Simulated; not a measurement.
## Match the barriers

Saddle point of C$_{3}$H$_{12}$BN, closed shell (C₃H₉B ([CH3][B]([CH3])[CH3]) + NH₃ → C₂H₈BN ([CH3][B]([CH3])[NH2]) + CH₄; bonds formed: C2–H5; dative contacts that become bonds: B1–N6; bonds broken: B1–C2, H5–N6), PBE0-D4/def2-TZVP structure:

| atom | x (Å) | y (Å) | z (Å) |
| --- | --- | --- | --- |
| B1 | -0.0993 | 0.1437 | -0.1398 |
| C2 | 0.7658 | -0.9731 | 1.0832 |
| C3 | 0.6175 | -0.0958 | -1.5407 |
| C4 | -1.6550 | -0.1590 | 0.0091 |
| H5 | 0.6952 | 0.3936 | 1.0354 |
| N6 | 0.3018 | 1.5392 | 0.5053 |
| H7 | 1.8591 | -1.0216 | 1.0947 |
| H8 | 0.3805 | -1.0625 | 2.1036 |
| H9 | 0.4137 | -1.8441 | 0.5320 |
| H10 | 0.4718 | -1.1117 | -1.9190 |
| H11 | 0.1967 | 0.5871 | -2.2881 |
| H12 | 1.6979 | 0.0858 | -1.5122 |
| H13 | -2.0290 | -0.0178 | 1.0295 |
| H14 | -2.2229 | 0.5199 | -0.6379 |
| H15 | -1.9154 | -1.1780 | -0.2911 |
| H16 | -0.4305 | 2.0779 | 0.9395 |
| H17 | 0.9521 | 2.1164 | -0.0035 |

Program: an electronic-structure code. Basis: def2-TZVPP, with def2-QZVPP for the basis limit. Cores are frozen in the correlated methods. B3LYP uses VWN-RPA correlation. Extrapolation: Hartree–Fock as exp(−7.88 √X), correlation as X^−2.97. Four methods, as single points on the PBE0-D4 structures, gave these electronic barriers from the start structure: 1.358, 1.728, 1.812, 2.201 eV.

Problem. The methods were, in alphabetical order, B3LYP-D4, CCSD(T), HF, SPW92. Which gave which? (Judge from chemistry; the calculation decides.)

Solution. By the calculation: SPW92 1.358; B3LYP-D4 1.728; CCSD(T) 1.812; HF 2.201 eV. For comparison, CCSD(T) at an estimated basis limit (MP2 extrapolated from triple and quadruple zeta, plus CCSD(T) − MP2 in triple zeta) gives 1.792 eV.

T1 diagnostic: at most 0.010. The end structure is not quite a true minimum (one mode of 30i cm⁻¹).

The step is the kind of exchange with an N–H group that builds nitride films in atomic layer and chemical vapour deposition.

Labels in which every atom is bracketed show which atoms are joined, not bond orders.

For scale, one of the runs: CCSD(T)/def2-TZVPP, 323 basis functions, launched by `dft run in.yaml --threads 8 --pin off --events-out ev --progress --plain --max-ram 19148MiB`. Hardware: 8 CPU threads of an Intel Xeon 6975P-C, shared host. Wall time 49 s; peak host memory 16 GiB.
